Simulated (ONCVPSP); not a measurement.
**berkelium: one change to an ONCV potential, before and after**

| Quantity | Value |
| --- | --- |
| Element | berkelium |
| Generator | ONCVPSP 4.0.1 |
| Type | optimised norm-conserving Vanderbilt (ONCV) |
| Functional | PBE |
| Relativity | scalar-relativistic |
| Frozen core | [Xe] 4f14 5d10 |
| Valence charge | 19 |
| Reference configuration | 5f9 6s2 6p6 7s1 7p1 |
| Partial waves | 6s+7s: rc 2.55 bohr, ncon 3, nbas 7, qcut 4.9 1/bohr, 3 projectors, debl 2.6 Ha; 6p+7p: rc 2.80 bohr, ncon 4, nbas 7, qcut 6.3 1/bohr, 2 projectors; d scattering state at 0.06 Ha: rc 2.15 bohr, ncon 3, nbas 8, qcut 4 1/bohr, 1 projector; 5f: rc 1.45 bohr, ncon 4, nbas 9, qcut 13.1 1/bohr, 2 projectors, debl 2.5 Ha |
| Local potential | polynomial inside 1.40 bohr (lpopt 5, dvloc0 0 Ha) |
| Core correction | Teter function, fcfact 5.75, rcfact 1.4 |

In the d channel the program set the typed energies aside and used 0.050 Ha.

Change: core correction Teter function, fcfact 5.75, rcfact 1.78.

Cutoffs: the cutoffs (Ha) at which the residual kinetic energy of the hardest occupied pseudo-wave falls to 1 and 0.1 mHa per electron; they do not see the model core or the augmentation charge, which bear on the density cutoff. Errors are all-electron minus pseudo energies relative to the spin-unpolarised reference configuration.

Question: Predict the effect on cutoff, ghosts and configuration errors.

Answer: The potential gets neither clearly harder nor softer (60 Ha and 68 Ha → 60 Ha and 68 Ha); of the 4 tests that both files solve, the error grows in 3 and shrinks in 1 by more than 15 % and 0.3 meV (median size 6.2 → 10.2 meV); neither file shows a bound ghost. A model core, the more so a compact one, raises the density cutoff, which this test does not measure.

| quantity | base | changed |
| --- | --- | --- |
| cutoff, loose | 60 Ha | 60 Ha |
| cutoff, tight | 68 Ha | 68 Ha |
| bound ghosts | none | none |
| GHOST(+) flags under 300 eV | s at 59.4 eV, p at 75.5 eV | s at 59.4 eV, p at 75.5 eV |
| error for 5f9 6s2 6p6 7s2 7p0, meV [ΔE -3.19 eV] | +2.4 | -2.0 |
| error for 5f9 6s2 6p6 7s1 7p0, meV [ΔE 3.33 eV] | -2.4 | -2.8 |
| error for 5f9 6s2 6p6 7s0 7p0, meV [ΔE 15.51 eV] | -10 | -23 |
| error for 5f9 6s2 6p6 6d1 7s0 7p0, meV [ΔE 6.10 eV] | -10 | -18 |
| s: phases at 2.58 bohr within 0.05 rad from the reference energy up to (Ha; the scan ends near 5) | to the end of the scan | to the end of the scan |
| p: phases at 2.84 bohr within 0.05 rad from the reference energy up to (Ha; the scan ends near 5) | 2.4 | 2.4 |
| d: phases at 2.18 bohr within 0.05 rad from the reference energy up to (Ha; the scan ends near 5) | 1.4 | 1.4 |
| f: phases at 1.47 bohr within 0.05 rad from the reference energy up to (Ha; the scan ends near 5) | to the end of the scan | to the end of the scan |
| rms error of d²Exc/dni dnj with the model core, mHa | 1.67 | 3.61 |

Cost: two timed runs behind this took 6 s of wall time each, on one thread (processor not recorded).
